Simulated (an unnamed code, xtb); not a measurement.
**Relative energy of two structures of C3HFNa**

Structure I is a doublet given by its coordinates and structure II is a doublet given by its coordinates. Both are isolated molecules in the gas phase, relaxed with B3LYP-D3(BJ)/6-311G**.

I (Å):

```yaml
atoms:
  - { symbol: C, position_ang: [0.3303, 0.5983, 0.2441] }
  - { symbol: C, position_ang: [1.0252, -0.0894, 0.9837] }
  - { symbol: C, position_ang: [1.6905, -0.9187, 1.8484] }
  - { symbol: F, position_ang: [3.1725, -0.6029, 1.7980] }
  - { symbol: Na, position_ang: [2.8414, -2.2286, 3.2311] }
  - { symbol: H, position_ang: [-0.2725, 1.1921, -0.3965] }
```

Close contacts (Å): C1–C2 1.23, C2–C3 1.37, C3–F4 1.52, C3–Na5 2.23, F4–Na5 2.19, C1–H6 1.06.

II (Å):

```xyz
6

C    -0.1884   -0.7322    2.1847
C     0.5947   -0.2464    1.3165
C     1.6736    0.1001    0.5792
F     2.9166   -0.4351    1.0586
Na    1.9149   -1.5721    2.9041
H     1.8345    0.6945   -0.3024
```

Close contacts (Å): C1–C2 1.27, C1–Na5 2.38, C2–C3 1.35, C2–Na5 2.45, C3–F4 1.44, F4–Na5 2.39, C3–H6 1.08.

Problem. Estimate E(II) − E(I) at the level CCSD(T)/def2-SVP.

Solution. Calculated at CCSD(T)/def2-SVP: E(II) − E(I) = −11.6 kcal/mol, so structure II lies lower.

Level by level:

```json
{"level": "B3LYP-D3(BJ)/6-311G**", "geometry": "B3LYP-D3(BJ)/6-311G**", "E(II) − E(I) (kcal/mol)": "−10.0", "departure from the last row (kcal/mol)": "+1.6", "job, with rough time for the two": "optimisation, 58 s"}
{"level": "HF/def2-SVP", "geometry": "B3LYP-D3(BJ)/6-311G**", "E(II) − E(I) (kcal/mol)": "−12.2", "departure from the last row (kcal/mol)": "−0.6", "job, with rough time for the two": "part of the CCSD(T) run"}
{"level": "MP2/def2-SVP", "geometry": "B3LYP-D3(BJ)/6-311G**", "E(II) − E(I) (kcal/mol)": "−12.8", "departure from the last row (kcal/mol)": "−1.2", "job, with rough time for the two": "part of the CCSD(T) run"}
{"level": "CCSD(T)/def2-SVP", "geometry": "B3LYP-D3(BJ)/6-311G**", "E(II) − E(I) (kcal/mol)": "−11.6", "departure from the last row (kcal/mol)": "", "job, with rough time for the two": "single point, 24 s"}
```

The levels shown agree on the order. The largest departure from CCSD(T)/def2-SVP is that of B3LYP-D3(BJ)/6-311G**, 1.6 kcal/mol. Levels run at GFN2-xTB geometries aren't shown. MP2 in a larger basis moves the difference by +0.9 kcal/mol, a step that isn't added because spin contamination makes open-shell MP2 unreliable in this search.

With harmonic frequencies from B3LYP-D3(BJ)/6-311G** (ideal gas, rigid rotor, one conformer each, 400 K, 1 atm): the zero-point term adds +0.7 kcal/mol; ΔH is −11.1 and ΔG −10.8 kcal/mol.

Open shells are spin-unrestricted, with notable spin contamination under HF/def2-SVP, MP2/def2-SVP, CCSD(T)/def2-SVP. The correlated steps freeze 5 core orbitals; the last core shell of Na is correlated, in a basis made for valence electrons. Programs: unnamed code; the last row on 2 threads of Arm Neoverse V2 on a shared host.
